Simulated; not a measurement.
A set of 12 reactions (ligand exchange), with CCSD(T)/CBS values in kJ/mol:

```json
{"reaction": "`C[SiH2]C(=O)O` + `N[SiH2]F` → `C[SiH2]N[SiH2]F` + `O=CO`", "ΔE": "-67.1"}
{"reaction": "`C=CBB(C)F` + H–F → `CB(F)F` + `BC=C`", "ΔE": "-182.8"}
{"reaction": "`O[Si](O)(F)O[SiH3]` + `[SiH3]C[SeH]` → `[SiH3]C[Se][SiH3]` + `O[Si](O)(O)F`", "ΔE": "45.3"}
{"reaction": "`CN([SiH3])[SiH2]F` + `N=C(N)S` → `N=C(S)N[SiH2]F` + `CN[SiH3]`", "ΔE": "11.0"}
{"reaction": "`C=C[SiH2][AlH2]` + `N[SiH2]CF` → `FC[SiH2][NH][AlH2]` + `C=C[SiH3]`", "ΔE": "-135.0"}
{"reaction": "`[SiH3][SiH2][O][SnH3]` + `C#CN` → `C#C[NH][SnH3]` + `O[SiH2][SiH3]`", "ΔE": "32.3"}
{"reaction": "`OC(F)BCl` + CH₃OH → `COBCl` + `OCF`", "ΔE": "-162.8"}
{"reaction": "`BSC(F)[SiH3]` + `O=[C](O)[GeH3]` → `BO[C](=O)[GeH3]` + `FC([SiH3])S`", "ΔE": "-12.8"}
{"reaction": "`FC[CH](F)[SnH3]` + `O[SiH2][SiH3]` → `[SiH3][SiH2][O][SnH3]` + `FCCF`", "ΔE": "-73.5"}
{"reaction": "`N[SiH2]F` + `CO[SiH2]S` → `CO[SiH2]S[SiH2]F` + NH₃", "ΔE": "-2.0"}
{"reaction": "`O[SiH2]O[SiH](F)F` + `[SH][GeH3]` → `O[SiH2][S][GeH3]` + `O[SiH](F)F`", "ΔE": "53.8"}
{"reaction": "`[AlH2][NH][AlH2]` + `O[SiH](O)Br` → `O[SiH](Br)[O][AlH2]` + `[NH2][AlH2]`", "ΔE": "-68.1"}
```

Computed with an electronic-structure code on PBE0-D4/def2-TZVP structures; ΔE is electronic, products minus reactants. CCSD(T)/CBS adds triple-zeta CCSD(T) − MP2 to the extrapolated MP2 energy (def2 sets, frozen cores). This one scheme is used for every species. DFT in def2-TZVPP. B3LYP here is the variant with VWN-RPA as its local correlation; programs differ in this. Elements past krypton have def2 core potentials. For Br, Ge, Se, Sn outer-core shells are correlated without core-valence functions, which leaves a few kJ/mol of doubt a bond. Scalar relativity is left out up to krypton. Each species was taken in one conformer, which may not be the lowest. Close contacts that the SMILES don't draw, and that count in the energies: Al···F 2.01 Å in `FC[SiH2][NH][AlH2]`.

Problem. Give the mean, mean absolute and largest difference (level minus CCSD(T)/CBS, kJ/mol) for: PBE-D4, r2SCAN-D4, PBE0-D4, B3LYP-D4, ωB97X-V, B2PLYP, PBE, r2SCAN, PBE0, SCS-MP2/def2-TZVPP, CCSD(T)/def2-TZVPP, HF/def2-QZVPP, HF/CBS(def2), CCSD/CBS(def2). (Estimate.)

Solution. The program gave:
| level | mean | mean absolute | largest |
| --- | --- | --- | --- |
| PBE-D4 | 3.5 | 10.9 | 27.3 |
| r2SCAN-D4 | 0.0 | 3.5 | -8.0 |
| PBE0-D4 | 1.7 | 6.6 | 20.5 |
| B3LYP-D4 | 0.2 | 2.5 | 6.8 |
| ωB97X-V | 0.6 | 1.5 | -5.0 |
| B2PLYP | 0.0 | 4.1 | -11.6 |
| PBE | 4.6 | 10.1 | 31.5 |
| r2SCAN | 0.2 | 3.6 | -9.5 |
| PBE0 | 2.7 | 6.4 | 23.9 |
| SCS-MP2/def2-TZVPP | -1.8 | 4.8 | -10.2 |
| CCSD(T)/def2-TZVPP | 0.1 | 2.1 | -4.9 |
| HF/def2-QZVPP | -2.7 | 17.0 | -31.9 |
| HF/CBS(def2) | -2.7 | 17.3 | -31.9 |
| CCSD/CBS(def2) | 0.1 | 2.4 | 4.9 |

The largest T1 diagnostic in the set is 0.016, for `O=CO` (customary mark 0.02).

CCSD(T)/CBS is a level of theory with its own doubt, and the functionals carry their triple-zeta basis error, so these figures describe this set and don't rank the functionals.

Wall-clock times of runs on species here (2 to 13 atoms): PBE-D4/def2-TZVPP single point (45 runs), 0.2 to 4.6 s each on 2 to 4 threads, plus one NVIDIA H100 GPU for one of the runs; r2SCAN-D4/def2-TZVPP single point (45 runs), 0.5 to 7.5 s each on 2 to 4 threads, plus one NVIDIA H100 GPU for one of the runs; wB97X-V/def2-TZVPP single point (45 runs), 0.4 to 13 s each on 2 to 4 threads, plus one NVIDIA H100 GPU for one of the runs; MP2/def2-QZVPP single point (38 runs), 3.5 to 43 s each on 2 to 4 threads, plus one NVIDIA H100 GPU for one of the runs; PBE0-D4/def2-TZVP vibrational analysis (33 runs), 1.2 s to 3.5 min each on 2 to 4 threads, plus one NVIDIA H100 GPU for one of the runs; CCSD(T)/def2-TZVPP single point (45 runs), 0.25 s to 7.4 min each on 2 to 4 threads, plus one NVIDIA H100 GPU for 3 of the runs. They ran on various AMD EPYC, Arm Neoverse and Intel Xeon processors (where recorded). Some hosts and some GPUs were shared with other jobs. The program was a development build.
